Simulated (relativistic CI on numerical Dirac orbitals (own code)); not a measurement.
**Line list: Electric-dipole lines, Mc⁸³⁺**

Calculated at this level of theory: Dirac-Coulomb-Breit CI, orbitals from a KLI potential per configuration, QED by a radiative potential, unscaled Slater integrals (own radial code, finite nucleus).

Configuration list (outside the closed core [Ar] 3d10): 4s2 4p2, 4s2 4p 4d, 4s 4p3, 4s2 4d2, 4s2 4p 4f, 4p4, 4s 4p2 4d, 4s2 4f2, 4s 4p2 4f, 4s2 4d 4f, 4p2 4d2, 4s 4p 4d2, 4p2 4f2, 4p3 4d, 4s 4p 4d 4f, 4p3 4f. Levels of other configurations are missing.

```csv
λ vac (nm),Lower,Upper,A (s⁻¹),gf,Branching (%)
0.84248,4s2 4p 4d 3F°_2 [6],4s2 4d2 3F_2 [54],5.52e+13,2.93e+00,44.4
0.84285,4s2 4p 4d 3F°_3 [9],4s2 4d2 1G_4 [88],2.58e+13,2.47e+00,83.7
0.84752,4s 4p2 4d 3D_1 [10],4s 4p 4d2 3D°_1 [87],7.92e+13,2.56e+00,97.4
0.84818,4s 4p2 4d 3D_3 [12],4s 4p 4d2 3F°_4 [127],3.17e+13,3.08e+00,72.8
0.84899,4s 4p2 4d 3D_2 [11],4s 4p 4d2 3D°_2 [89],9.20e+13,4.97e+00,88.5
0.84909,4s2 4p 4f 3D_3 [16],4s2 4d 4f 3P°_2 [161],6.11e+13,3.30e+00,97.8
0.84981,4s2 4p2 3P_0 [1],4s2 4p 4d 3D°_1 [7],8.28e+13,2.69e+00,99.9
0.85102,4s2 4p2 3P_1 [2],4s2 4p 4d 3P°_1 [33],5.48e+13,1.79e+00,87.7
0.85166,4s 4p2 4d 3D_3 [12],4s 4p 4d2 3P°_2 [124],4.56e+13,2.48e+00,92.0
0.85196,4s 4p2 4d 3D_3 [12],4s 4p 4d2 5D°_3 [122],3.58e+13,2.73e+00,79.3
0.85254,4s 4p3 1P°_1 [5],4s 4p2 4d 3F_2 [52],4.59e+13,2.50e+00,44.6
0.85315,4s2 4p 4f 3G_4 [17],4s2 4d 4f 3H°_5 [159],5.67e+13,6.81e+00,98.6
0.85322,4s 4p3 3P°_2 [4],4s 4p2 4d 3F_3 [50],3.25e+13,2.48e+00,60.0
0.85332,4s2 4p2 3P_1 [2],4s2 4p 4d 3D°_2 [30],2.95e+13,1.61e+00,39.7
0.85367,4s 4p3 1P°_1 [5],4s 4p2 4d 3D_1 [51],7.95e+13,2.61e+00,75.2
0.85385,4s 4p3 3P°_2 [4],4s 4p2 4d 3D_2 [48],6.35e+13,3.47e+00,93.1
0.85398,4s2 4p 4f 3D_3 [16],4s2 4d 4f 3F°_3 [157],4.51e+13,3.45e+00,72.1
0.85619,4s2 4p2 1D_2 [3],4s2 4p 4d 3F°_3 [31],4.72e+13,3.63e+00,99.9
0.85743,4s2 4p2 1D_2 [3],4s2 4p 4d 3D°_2 [30],4.48e+13,2.47e+00,60.3
0.85747,4s 4p3 3P°_2 [4],4s 4p2 4d 1F_3 [45],2.35e+13,1.82e+00,46.6
0.85852,4s2 4p 4f 3G_3 [14],4s2 4d 4f 3H°_4 [151],6.22e+13,6.18e+00,99.4
0.85890,4s 4p2 4f 3F°_3 [19],4s 4p 4d 4f 3G_4 [199],7.03e+13,6.99e+00,98.3
0.86141,4s2 4p 4f 3F_2 [15],4s2 4d 4f 3F°_2 [152],5.11e+13,2.84e+00,76.3
0.86169,4s 4p2 4f 3F°_2 [18],4s 4p 4d 4f 3G_3 [195],5.88e+13,4.58e+00,95.7
0.86232,4s 4p2 4d 3D_2 [13],4s 4p 4d2 3G°_3 [120],3.73e+13,2.91e+00,65.2
0.86407,4s2 4p 4d 3F°_3 [9],4s2 4d2 1G_4 [79],3.50e+13,3.53e+00,99.5
0.86496,4s2 4p 4d 3D°_1 [7],4s2 4d2 3F_2 [54],6.89e+13,3.86e+00,55.5
0.90787,4s2 4p2 3P_1 [2],4s 4p3 3P°_1 [27],3.42e+13,1.27e+00,96.2
0.90819,4s2 4p 4d 3F°_2 [6],4s 4p2 4d 3F_3 [50],2.14e+13,1.85e+00,39.5
0.90828,4s2 4p 4d 3F°_3 [9],4s 4p2 4d 1F_3 [71],2.86e+13,2.48e+00,85.4
0.90929,4s2 4p 4f 3G_4 [17],4s 4p2 4f 3F°_3 [150],4.28e+13,3.71e+00,97.2
0.90940,4s2 4p 4f 3G_3 [14],4s 4p2 4f 3F°_2 [128],4.32e+13,2.68e+00,87.7
0.90970,4s2 4p2 1D_2 [3],4s 4p3 3S°_1 [29],4.13e+13,1.54e+00,72.3
0.91199,4s 4p2 4d 3D_2 [11],4p3 4d 3F°_3 [75],3.05e+13,2.66e+00,97.7
0.91218,4s2 4p2 1D_2 [3],4s 4p3 1D°_2 [28],4.58e+13,2.86e+00,98.7
0.91300,4s2 4p 4d 3F°_2 [6],4s 4p2 4d 1F_3 [45],2.68e+13,2.35e+00,53.1
0.91367,4s2 4p 4f 3D_3 [16],4s 4p2 4f 3G°_4 [148],3.35e+13,3.77e+00,69.6
0.91580,4s2 4p 4d 3D°_1 [7],4s 4p2 4d 3F_2 [52],4.70e+13,2.95e+00,45.6
0.91593,4s2 4p 4f 3G_4 [17],4s 4p2 4f 3G°_5 [146],3.01e+13,4.17e+00,96.9
0.91625,4s2 4p 4d 3F°_2 [6],4s 4p2 4d 3F_2 [44],2.64e+13,1.66e+00,77.4
0.92065,4s2 4p 4d 3F°_3 [9],4s 4p2 4d 3F_4 [65],2.15e+13,2.46e+00,87.9
0.92159,4s2 4p 4d 3P°_2 [8],4s 4p2 4d 3D_3 [64],4.00e+13,3.57e+00,93.7
2.3852,4s2 4p2 3P_1 [2],4s2 4p 4d 3P°_2 [8],2.65e+12,1.13e+00,88.4
2.3959,4s 4p3 3P°_2 [4],4s 4p2 4d 3D_3 [12],2.41e+12,1.45e+00,95.6
2.4050,4s2 4p2 1D_2 [3],4s2 4p 4d 3F°_3 [9],2.53e+12,1.53e+00,100.0
```

Terms are leading LS components. Brackets give the number of a level in order of energy, since labels repeat. The list gives strong lines, with weight on those to low levels, without lines whose two gauges differ by over a factor of 2.5, among the lowest 200 of 878 levels, so that lines to higher ones, which can be the strongest, are missing. Levels whose partners in the same complex of configurations lie outside the list can be far off, and so can their lines. Rates are taken at the computed energies, electric ones in the length gauge.

At this charge energies of transitions that change n are usually good to better than 1 %, and those within a shell (Δn = 0) to a few per cent.

**Question.** From the table, what is the radiative lifetime of 4s2 4d2 3F_2?

**Answer.** The listed rates from this level add up to about 1.24e+14 s⁻¹, 100 % of its decay; with all channels τ = 8.05e-15 s.

LS names give the leading component of a level, which can be under half, so a name can repeat, a term be missing and a line seem to break the LS rules.

The calculation behind this took 1.6 s on one thread (processor not recorded).
